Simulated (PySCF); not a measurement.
Computed properties of C₂H₅AlO₂, SMILES C=[CH][Al]([OH])[OH]

Al(vinyl)(OH)2 (C₂H₅AlO₂), SMILES C=[CH][Al]([OH])[OH]. Geometry optimised at B3LYP-D3(BJ)/def2-SVP. The structure was generated by enumeration; whether it is a known compound was not checked. One conformer was computed; it need not be the lowest. All values are computed for the isolated molecule unless a solvent is named; none is compared with measurement here.

**Structure.** The optimised structure has Cs symmetry. All 24 harmonic modes at B3LYP-D3(BJ)/def2-SVP (PySCF) are real, so it is a minimum. With heavy atoms numbered as in [Al:1]([CH:2]=[CH2:3])([OH:7])[OH:9], the shortest bond between them is C2–C3 at 1.344 Å and the longest Al1–C2 at 1.930 Å.

**Vibrations.** The strongest infrared lines (harmonic, unscaled, degenerate partners summed) lie at 467 cm⁻¹ (336 km/mol, H 86 %, O 12 %), 345 cm⁻¹ (308 km/mol, H 80 %, O 17 %), 844 cm⁻¹ (180 km/mol, Al 41 %, O 40 %, H 14 %). The softest mode is at 78 cm⁻¹ and the zero-point energy is 43.1 kcal/mol.

**Electronic structure.** r2SCAN/def2-TZVP (PySCF) places the frontier levels at -6.93 and -1.40 eV, a gap of 5.53 eV, and gives a dipole moment of 1.74 D and a mean polarisability of 53.9 bohr³. PBE/def2-TZVP (PySCF) at the same geometry gives -6.73 and -1.62 eV, so its gap is 0.42 eV narrower. An orbital gap is neither the optical nor the fundamental gap.

**Excitations.** TDDFT-CAM-B3LYP/def2-SVPD (PySCF) has S1 at 6.15 eV (202 nm, f = 0.004, weak); the most intense of the 10 singlets computed lies at 6.76 eV (f = 0.32). T1 (TDA) is at 4.05 eV. TDDFT-PBE/def2-SVPD (PySCF) puts S1 at 5.58 eV. No vertical singlet excitation falls in the visible range (under 3.1 eV).

**NMR.** GIAO shifts at PBE0/pcSseg-1 (PySCF) (non-relativistic, atoms alike by connectivity averaged): ¹³C from 140.4 to 159.3 ppm against TMS; ¹H from 1.8 to 7.1 ppm against TMS.
